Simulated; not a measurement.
Input:

Input:
```yaml
crystal:
  periodic: [false, false, false]
  atoms:
    - {symbol: Br, position_ang: [0.00000000, 0.00000000, 0.00000000]}
basis:
  gaussian:
    orbitals: def2-TZVPD
hamiltonian:
  xc: {name: CAM-B3LYP}
total_charge: -1
scf: {lower_state_search: full}
```

### Question
What final total energy does it print?

### Answer
-2574.36873 Eh (CAM-B3LYP/def2-TZVPD). The basis has 57 functions.
